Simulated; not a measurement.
Species: neutral livermorium. Configuration: [Rn] 5f14 6d10 7s2 7p4 (a chosen configuration; the ground configuration is not known). Calculated with a radial shooting solver on a logarithmic mesh with Libxc functionals: Dirac Kohn-Sham, HCTH/407, spin-unpolarised, spherical densities, finite nucleus; open shells fill j = l - 1/2 first; Fermi nuclear charge, rms radius 6.12 fm (estimated from 0.836 A^(1/3) + 0.57 fm).

Spin-orbit splittings of the eigenvalues, e(l+1/2) - e(l-1/2), with zeta = 2 splitting/(2l+1) and mean radii in bohr:

| shell | occ. | splitting (eV) | zeta (eV) | <r> j=l-1/2 | <r> j=l+1/2 |
|---|---|---|---|---|---|
| 2p | 6 | 13310 | 8875 | 0.02865 | 0.04280 |
| 3p | 6 | 3241 | 2160 | 0.09191 | 0.1171 |
| 3d | 10 | 527.3 | 210.9 | 0.09959 | 0.1063 |
| 4p | 6 | 935.4 | 623.6 | 0.2095 | 0.2551 |
| 4d | 10 | 144.9 | 57.95 | 0.2460 | 0.2577 |
| 4f | 14 | 43.19 | 12.34 | 0.2365 | 0.2420 |
| 5p | 6 | 275.5 | 183.7 | 0.4266 | 0.5141 |
| 5d | 10 | 37.99 | 15.20 | 0.5388 | 0.5638 |
| 5f | 14 | 8.601 | 2.457 | 0.6327 | 0.6475 |
| 6p | 6 | 63.18 | 42.12 | 0.8885 | 1.106 |
| 6d | 10 | 5.631 | 2.252 | 1.357 | 1.451 |
| 7p | 4 | 6.313 | 4.209 | 2.346 | 3.500 |

Run time: the calculation behind this took 0.23 s (wall time) on one thread (processor not recorded).
